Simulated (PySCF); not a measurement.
PySCF 2.14 output of an unrestricted PBE calculation on a single atom or ion in cc-pVDZ-X2C (9s8p6d4f1g, 100 functions), with the spin-free X2C one-electron Hamiltonian (Gaussian nucleus):

```
SCF conv_tol = 1e-09
number electrons alpha = 48  beta = 43
    J. P. Perdew, K. Burke, and M. Ernzerhof.,  Phys. Rev. Lett. 77, 3865 (1996)
    J. P. Perdew, K. Burke, and M. Ernzerhof.,  Phys. Rev. Lett. 78, 1396 (1997)
    J. P. Perdew, K. Burke, and M. Ernzerhof.,  Phys. Rev. Lett. 77, 3865 (1996)
    J. P. Perdew, K. Burke, and M. Ernzerhof.,  Phys. Rev. Lett. 78, 1396 (1997)
cycle= 1 E= -28771.1226924457  delta_E= -0.0159  |g|= 0.0473  |ddm|= 0.76
cycle= 2 E= -28771.1227876666  delta_E= -9.52e-05  |g|= 0.0221  |ddm|= 0.106
cycle= 3 E= -28771.1228414844  delta_E= -5.38e-05  |g|= 0.0075  |ddm|= 0.0575
cycle= 4 E= -28771.1228534824  delta_E= -1.2e-05  |g|= 0.000163  |ddm|= 0.0175
cycle= 5 E= -28771.1228534953  delta_E= -1.3e-08  |g|= 2.72e-05  |ddm|= 0.00149
cycle= 6 E= -28771.1228534955  delta_E= -2.07e-10  |g|= 2.27e-06  |ddm|= 0.000102
converged SCF energy = -28771.1228534955  <S^2> = 8.7509157  2S+1 = 6.0003052
```

The run itself started from symmetry-adapted Hartree-Fock orbitals and held the occupation by maximum overlap, on a logarithmic radial grid, so the iterations belong to that start.

**Question.** Which element, charge and spin multiplicity is this?

**Answer.** Np²⁺ (neptunium, charge +2), multiplicity 6; the state was [Rn] 5f4 7p1, one real determinant (an excited configuration).

⟨L²⟩ = 36.01 against 56 for a pure K term, so this real determinant mixes terms. Spin-orbit coupling, absent here, splits the open shell strongly.
